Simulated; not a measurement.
Input:

Input:
```yaml
crystal:
  periodic: [false, false, false]
  atoms:
    - {symbol: Sn, position_ang: [-0.00000000, -0.00000000, -1.41351307]}
    - {symbol: I, position_ang: [0.00000000, 0.00000000, 1.33350289]}
basis:
  gaussian:
    orbitals: def2-TZVP
hamiltonian:
  xc: {name: SVWN5}
magnetization: {spin_polarized: true, initial_magnetization: 1}
relax: {f_tol: 0.003, max_steps: 100}
```

### Question
What final total energy does it print?

### Answer
-511.30772 Eh (SVWN5/def2-TZVP). The basis has 100 functions.
